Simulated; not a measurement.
All-electron atom: Yb I in [Kr] 4d10 4f14 5s1.75 5p6 6s2 6p0.25 (fractional occupations, a model configuration). All-electron calculation, Dirac Kohn-Sham, exchange-only B88, spin-unpolarised, spherical densities, finite nucleus; open shells are shared between the two j in proportion to 2j + 1; Fermi nuclear charge, rms radius 5.3108 fm. Program: a radial shooting solver on a logarithmic mesh with Libxc functionals.

X-ray form factor f0, the Fourier transform of the density (f0(0) = 70):

sin(theta)/lambda (1/angstrom),f0 (electrons)
0.05,68.666
0.1,65.785
0.15,62.511
0.2,59.124
0.25,55.677
0.3,52.263
0.4,45.919
0.5,40.495
0.6,35.926
0.8,28.713
1,23.499
1.25,19.209
1.5,16.550
2,13.058

The run behind this took 0.56 s of wall time on one thread (processor not recorded).
